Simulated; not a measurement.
All-electron atom: Mn IX in [He] 2s2 2p5 3s2 3p5 4p1 (not the ground configuration). Calculated with a radial shooting solver on a logarithmic mesh with Libxc functionals: non-relativistic Kohn-Sham, MS2 meta-GGA, spin-polarised, spherical densities, point nucleus; open shells are filled with parallel spins first; meta-GGA in the generalised Kohn-Sham scheme.

X-ray form factor f0, the Fourier transform of the density (f0(0) = 17):

| sin(theta)/lambda (1/angstrom) | f0 (electrons) |
|---|---|
| 0.05 | 16.845 |
| 0.1 | 16.403 |
| 0.15 | 15.737 |
| 0.2 | 14.924 |
| 0.25 | 14.043 |
| 0.3 | 13.149 |
| 0.4 | 11.451 |
| 0.5 | 9.950 |
| 0.6 | 8.680 |
| 0.8 | 6.872 |
| 1 | 5.838 |
| 1.25 | 5.003 |
| 1.5 | 4.253 |
| 2 | 2.895 |

Timing: the calculation behind this took 0.09 s of wall time on one thread (processor not recorded).
